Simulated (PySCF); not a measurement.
[PySCF 2.14: geometry from GFN2-xTB; shieldings: GIAO PBE0/pcSseg-1; in vacuum; one averaged value for each set of equivalent atoms; non-relativistic; a single conformation]

Referencing at the same level of theory: $^{1}$H, $^{13}$C against TMS. Shifts are as computed. Against solution values, carbons near 30 ppm lie about +3 ppm off and those near 130 ppm about +5 ppm; carbons on Cl a further +6 ppm. Of 1211 compounds with measured shifts, 218 miss one by over three times the rms of a fit or turn the order of signals round; such compounds aren't used in these exercises. Carbons bonded to Cl come out too deshielded.

**Question.** Order these molecules by the shift of their most shielded carbon, lowest δ first.
A. Cc1cpcc(C2CC2)n1
B. C#C[C@@H]1C[SiH2][C@@H]1F
C. C=C1C=CC=C1Cl
D. C/C(F)=P\c1ccc(F)cc1

**Answer.** B (11.0 ppm, sp3 CH2 bonded to Si), A (15.6 ppm, three-membered-ring carbon), D (26.2 ppm, methyl carbon), C (128.1 ppm, alkene CH).

**Question.** Order these molecules by the shift of their most deshielded carbon-bound hydrogen, lowest δ first.
A. C/C(F)=P\c1ccc(F)cc1
B. C=C1C=CC=C1Cl
C. Cc1cpcc(C2CC2)n1
D. C#C[C@@H]1C[SiH2][C@@H]1F

**Answer.** D (5.29 ppm, hydrogen on an sp3 CH bonded to F and Si), B (6.60 ppm, hydrogen on an alkene CH), A (7.76 ppm, hydrogen on an aromatic CH), C (8.65 ppm, hydrogen on an aromatic CH).

**Question.** How many $^{13}$C and $^{1}$H signals does each give (equivalence by symmetry and fast rotation, but not about amide C–N or C=N bonds)? `C#C[C@@H]1C[SiH2][C@@H]1F`, `C=C1C=CC=C1Cl`, `Cc1cpcc(C2CC2)n1`, `C/C(F)=P\c1ccc(F)cc1`

**Answer.** C#C[C@@H]1C[SiH2][C@@H]1F: 5 C, 7 H; C=C1C=CC=C1Cl: 6 C, 5 H; Cc1cpcc(C2CC2)n1: 7 C, 6 H; C/C(F)=P\c1ccc(F)cc1: 6 C, 3 H.

Run times: 4 timed runs behind this (PBE0/pcSseg-1 NMR shielding; inputs of 12 to 20 atoms) took 18 s to 1.8 min of wall time each, on one thread of Arm Neoverse V1 or Arm Neoverse V2 (where recorded). Some hosts were shared with other jobs, which can slow a run.
